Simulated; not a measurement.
Spin states of Si(Me)Cl3, started from a rough parent molecule geometry. Each multiplicity (1, 3) was relaxed separately from this start (or a copy with other small noise):

```xyz
8

C     -1.0521    -0.2107     0.0498
Si     0.7986     0.1355    -0.0572
Cl     1.7181    -1.0113    -1.4256
Cl     1.1401     2.0777    -0.4969
Cl     1.6750    -0.1950     1.7613
H     -1.2470    -1.2228     0.2741
H     -1.5253     0.4170     0.7952
H     -1.5074     0.0095    -0.9007
```

Charge 0. Energies are electronic, without zero-point terms. Runs at multiplicity 5 are not shown (unconverged, doubtful or too high), so this orders the listed states alone. The multiplicity alone is fixed; the spatial state is the one that the search reached.

Results with PBE0/def2-TZVP (unrestricted):

| state | ΔE (kcal/mol) | <S²> | point group | bonding | Hessian |
|---|---|---|---|---|---|
| singlet | 0.0 | 0.00 | C3v | same bonds, tetrahedral | minimum |
| triplet | 92.1 | 2.01 | C3v | separated CH3 + Cl3Si (closest contact Cl···H 3.9 Å), Cl[Si](Cl)Cl.[CH3] | very flat minimum (lowest mode 6 cm⁻¹; its symmetry is not resolved) |

- singlet: distances Si2–C1 1.842 Å, Si2–Cl3 2.040 Å, Si2–Cl4 2.040 Å, Si2–Cl5 2.040 Å; angles at Si2 108, 108, 108, 111, 111, 111°.
- triplet: distances Si2–Cl3 2.043 Å, Si2–Cl4 2.043 Å, Si2–Cl5 2.043 Å; angles at Si2 110, 110, 110°.

triplet: Which piece holds the spin is not read from the run.
triplet: Distances between the pieces and their soft modes are only loosely converged.
